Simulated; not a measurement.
Computed with an electronic-structure code on PBE0-D4/def2-TZVP structures; ΔE is electronic, products minus reactants. CCSD(T)/CBS is the MP2 limit (def2-TZVPP, def2-QZVPP) plus CCSD(T) − MP2 in def2-TZVPP, frozen cores. DFT in def2-TZVPP. B3LYP here is the variant with VWN-RPA as its local correlation; programs differ in this. def2 core potentials past Kr. For In outer-core shells are correlated without core-valence functions, which leaves a few kJ/mol of doubt a bond. One conformer a species, not always the lowest.

`C[O][In]([OH])[O][SiH3]` + `[SiH3]C1=CN1` → `[SiH3]C1=CN1[SiH3]` + `C[O][In]([OH])[OH]`  (ligand exchange at the Si–O bond)

```tsv
level	ΔE (kcal/mol)	difference from CCSD(T)/CBS
PBE-D4	15.0	-3.5
PBE0-D4	17.1	-1.4
B3LYP-D4	17.1	-1.4
ωB97X-V	18.9	0.4
ωB97M-V	18.2	-0.3
PBE	15.2	-3.3
B3LYP	17.5	-1.0
HF/def2-TZVPP	22.6	4.1
MP2/def2-TZVPP	17.8	-0.7
SCS-MP2/def2-TZVPP	18.9	0.4
CCSD/def2-TZVPP	19.8	1.3
CCSD(T)/def2-TZVPP	18.9	0.4
MP2/def2-QZVPP	17.6	-0.9
SCS-MP2/def2-QZVPP	18.7	0.2
HF/CBS(def2)	22.8	4.3
CCSD/CBS(def2)	19.4	0.9
CCSD(T)/CBS	18.5	0
```

Largest T1 diagnostic among the species: 0.017.

In def2-TZVPP, CCSD(T) changes the Hartree–Fock value by −3.7 kcal/mol (the triples alone add −0.9 kcal/mol) and MP2 changes it by −4.8 kcal/mol. From PBE to PBE0 (25 % exact exchange), in def2-TZVPP and without D4, ΔE moves by +2.1 kcal/mol.

CCSD(T)/CBS has its own doubt, a few kJ/mol and more with outer-core shells, so smaller differences from it don't rank the levels.

Wall times of runs on species here (9 to 13 atoms): PBE-D4/def2-TZVPP single point (4 runs), 2.9 to 9 s each on 2 to 4 threads; wB97X-V/def2-TZVPP single point (4 runs), 9 to 27 s each on 2 to 4 threads; B97M-V/def2-TZVPP single point (2 runs), 12 to 25 s each on 2 threads; PBE0-D4/def2-TZVP vibrational analysis, 2.1 min on 2 threads. They ran on various AMD EPYC and Arm Neoverse processors (where recorded). Some hosts were shared, so the times are rough. The program was a development build.
